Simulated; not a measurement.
Problem. Numerical settings for neutral hassium, [Rn] 5f14 6d6 7s2. Method: Dirac Kohn-Sham, LDA (Slater exchange, Perdew-Wang correlation), spin-unpolarised, spherical densities, point nucleus; open shells fill j = l - 1/2 first; computed with a radial shooting solver on a logarithmic mesh with Libxc functionals. The defaults (mesh step 0.008 in ln r, mesh end at 40 bohr or more with all orbitals vanishing there, Anderson mixing 0.5 over 9 steps, residual threshold near 1e-9 with the energy settled to 1e-9 hartree or 1e-11 of itself, here a cap of 70 iterations) give E = -42943.967 hartree and 6d5/2 at -4.340 eV in 15 iterations. Run on one thread of a shared host, so times are rough (Intel(R) Xeon(R) 6975P-C): 0.2 s of CPU time, 0.2 s wall, 15 iterations on 2728 mesh points. One setting is changed at a time: mesh step in ln r 0.003; mesh step in ln r 0.03; mesh step in ln r 0.12; mesh end (bohr) 12; mesh end (bohr) 400; residual threshold 0.1; residual threshold 1e-13; mixing 0.01; linear mixing, mixing 1; linear mixing, mixing 0.8; mixing history 20; iteration cap 2. Which runs fail to converge, and which converge to a wrong energy?

Solution. Not converged within the cap: mesh step in ln r 0.12; linear mixing, mixing 1; linear mixing, mixing 0.8; iteration cap 2. No run marked as converged misses the energy by more than 1 mhartree.
